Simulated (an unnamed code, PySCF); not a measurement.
Energy difference 4 R1 + R2 → 2 P1 + 3 P2, each structure at its B3LYP-D3(BJ)/def2-TZVP stationary point, reached from a drawn start (curvature not checked).
R1: H2 (SMILES [H][H]), charge 0, multiplicity 1.
P1, NH3 (SMILES N) (charge 0, multiplicity 1):
```xyz
4

N      0.0000     0.0000     0.2791
H      0.0000     0.9428    -0.0931
H      0.8165    -0.4714    -0.0931
H     -0.8165    -0.4714    -0.0931
```
P2, SiH4 (SMILES [SiH4]) (charge 0, multiplicity 1):
```xyz
5

Si     0.00000     0.00000     0.00000
H      0.85468     0.85468     0.85468
H     -0.85468    -0.85468     0.85468
H     -0.85468     0.85468    -0.85468
H      0.85468    -0.85468    -0.85468
```
R2, H10N2Si3 (SMILES [SiH3]N[SiH2]N[SiH3]) (charge 0, multiplicity 1):
```json
[
 {"atom": "Si", "x (Å)": "0.1017", "y (Å)": "-1.0446", "z (Å)": "0.8620"},
 {"atom": "N", "x (Å)": "-1.4252", "y (Å)": "-0.2727", "z (Å)": "1.0928"},
 {"atom": "Si", "x (Å)": "-2.1995", "y (Å)": "0.8198", "z (Å)": "-0.0040"},
 {"atom": "N", "x (Å)": "1.2740", "y (Å)": "0.0831", "z (Å)": "0.2887"},
 {"atom": "Si", "x (Å)": "2.1707", "y (Å)": "0.0846", "z (Å)": "-1.1925"},
 {"atom": "H", "x (Å)": "0.4536", "y (Å)": "-1.6319", "z (Å)": "2.1774"},
 {"atom": "H", "x (Å)": "0.0676", "y (Å)": "-2.1041", "z (Å)": "-0.1701"},
 {"atom": "H", "x (Å)": "-1.8955", "y (Å)": "-0.4598", "z (Å)": "1.9666"},
 {"atom": "H", "x (Å)": "-3.6686", "y (Å)": "0.6285", "z (Å)": "0.0505"},
 {"atom": "H", "x (Å)": "-1.6997", "y (Å)": "0.5307", "z (Å)": "-1.3669"},
 {"atom": "H", "x (Å)": "-1.9199", "y (Å)": "2.2466", "z (Å)": "0.2979"},
 {"atom": "H", "x (Å)": "1.4586", "y (Å)": "0.8637", "z (Å)": "0.9064"},
 {"atom": "H", "x (Å)": "3.6003", "y (Å)": "-0.2664", "z (Å)": "-0.9987"},
 {"atom": "H", "x (Å)": "1.5548", "y (Å)": "-0.9088", "z (Å)": "-2.0969"},
 {"atom": "H", "x (Å)": "2.1271", "y (Å)": "1.4310", "z (Å)": "-1.8133"}
]
```

P less R. No zero-point or thermal terms. One arrangement of each flexible species, with no search for the lowest.

Frozen-core correlation throughout. CBS(a, b) extrapolates the correlation energy as X⁻³ and adds the Hartree–Fock energy of set b.

Run with the unnamed code with Gaussian orbitals; PySCF for the D3/D4 terms. Each number belongs to the level named beside it.

PBE/def2-TZVPP gives 92.5 kJ/mol for the reaction energy.

Problem. Predict the shift from PBE, with its sign, for: PBE-D3(BJ)/def2-TZVPP, r2SCAN/def2-TZVPP, B3LYP/def2-TZVPP, wB97M-V/def2-TZVPP, B2PLYP/def2-TZVPP, MP2/CBS(cc-pV(T+d)Z, cc-pV(Q+d)Z), MP2/CBS(cc-pV(T+d)Z, cc-pV(Q+d)Z) + ΔCCSD(T)/cc-pV(T+d)Z.

Solution. PBE-D3(BJ)/def2-TZVPP 20.1; r2SCAN/def2-TZVPP 37.3; B3LYP/def2-TZVPP -1.5; wB97M-V/def2-TZVPP 37.9; B2PLYP/def2-TZVPP 22.5; MP2/CBS(cc-pV(T+d)Z, cc-pV(Q+d)Z) 75.3; MP2/CBS(cc-pV(T+d)Z, cc-pV(Q+d)Z) + ΔCCSD(T)/cc-pV(T+d)Z 45.3 kJ/mol. 6 of 7 lie above PBE; the widest gap is to MP2/CBS(cc-pV(T+d)Z, cc-pV(Q+d)Z).
